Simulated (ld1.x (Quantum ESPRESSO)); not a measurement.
Scattering properties, PAW potential for Nb (Z = 41)

| Property | Result |
| --- | --- |
| Element | Nb |
| Generator | ld1.x (Quantum ESPRESSO) 7.5 |
| Type | PAW |
| Functional | PW91 |
| Relativity | fully relativistic |
| Frozen core | [Ar] 3d10 |
| Valence charge | 13 |
| Reference configuration | 4s2 4p6 4d5 5s0 5p0 |
| Partial waves | 4s (bound): rcut 1.80, rcutus 2.15 bohr; 5s (bound, empty): rcut 1.80, rcutus 2.15 bohr; 4p (bound): rcut 2.30, rcutus 2.85 bohr; 5p (bound, empty): rcut 2.30, rcutus 2.85 bohr; 4d (bound): rcut 1.50, rcutus 2.50 bohr; 4d channel at 2.5 Ry: rcut 1.50, rcutus 2.50 bohr |
| Local potential | all-electron potential smoothed inside 2.65 bohr (lloc = -1) |
| Core correction | a·sin(br)/r model core, default radius (core density twice the valence density) |
| Augmentation charge | BESSEL, radius 1.45 bohr |

Open shells are filled in proportion to 2j + 1 (rel_dist='average').

The phase is arctan(r·u′/u) with u = r·R(r), unwrapped; energies in Ry, scanned from -6 to 5 Ry. A pole is an energy at which the radial function vanishes at the test radius. The pseudo phase is shifted by a multiple of π to meet the all-electron one at the reference energy, and phase errors are pseudo minus all-electron; the curves can meet again beyond the range given. Levels narrower than the energy grid can be missing from the lists of poles.

Problem. For each channel, where are the poles, and over which energies does the pseudopotential scatter like the atom?

Solution.

```tsv
channel	radius (bohr)	reference energy (Ry)	poles, all-electron	poles, pseudo	unbroken range about the reference energy with phases within 0.05 rad	phase error 1 Ry above the reference energy (rad)
s	3.10	-0.26	-4.15, 1.50	-4.15, 1.48	below 3.3	-0.001
p1/2	3.10	-0.07	-2.48, 2.38	-2.48, 2.86	below 2.8	+0.034
p3/2	3.10	-0.07	-2.33, 2.49	-2.33, 2.07	below 1.9	-0.040
d3/2	3.10	-0.15	0.19, 4.28	0.20, 4.35	the whole range	+0.003
d5/2	3.10	-0.14	0.21, 4.30	0.22, 4.38	the whole range	+0.003
```

The ghost test of this file was not conclusive.

Phases in the s channel:

| E (Ry) | all-electron | pseudo |
| --- | --- | --- |
| -6.00 | 1.430 | 1.430 |
| -5.74 | 1.426 | 1.426 |
| -5.48 | 1.422 | 1.422 |
| -5.22 | 1.417 | 1.417 |
| -4.96 | 1.411 | 1.411 |
| -4.70 | 1.404 | 1.404 |
| -4.44 | 1.393 | 1.393 |
| -4.18 | 1.057 | 1.057 |
| -3.92 | -1.736 | -1.736 |
| -3.66 | -1.751 | -1.751 |
| -3.40 | -1.762 | -1.762 |
| -3.14 | -1.772 | -1.773 |
| -2.88 | -1.785 | -1.785 |
| -2.62 | -1.799 | -1.799 |
| -2.36 | -1.816 | -1.816 |
| -2.10 | -1.837 | -1.837 |
| -1.84 | -1.864 | -1.864 |
| -1.58 | -1.900 | -1.900 |
| -1.32 | -1.950 | -1.950 |
| -1.06 | -2.026 | -2.026 |
| -0.80 | -2.155 | -2.155 |
| -0.54 | -2.410 | -2.411 |
| -0.28 | -2.985 | -2.985 |
| -0.02 | -3.793 | -3.793 |
| 0.24 | -4.243 | -4.244 |
| 0.50 | -4.448 | -4.449 |
| 0.76 | -4.559 | -4.560 |
| 1.02 | -4.629 | -4.631 |
| 1.28 | -4.679 | -4.681 |
| 1.54 | -4.718 | -4.721 |
| 1.80 | -4.752 | -4.755 |
| 2.06 | -4.782 | -4.788 |
| 2.32 | -4.812 | -4.820 |
| 2.58 | -4.844 | -4.856 |
| 2.84 | -4.881 | -4.899 |
| 3.10 | -4.926 | -4.957 |
| 3.36 | -4.987 | -5.044 |
| 3.62 | -5.077 | -5.200 |
| 3.88 | -5.234 | -5.556 |
| 4.14 | -5.557 | -6.409 |
| 4.40 | -6.251 | -7.166 |
| 4.66 | -6.990 | -7.464 |
| 4.92 | -7.346 | -7.601 |

Timing: the run behind this took 2.8 s (wall time) on one thread (processor not recorded).
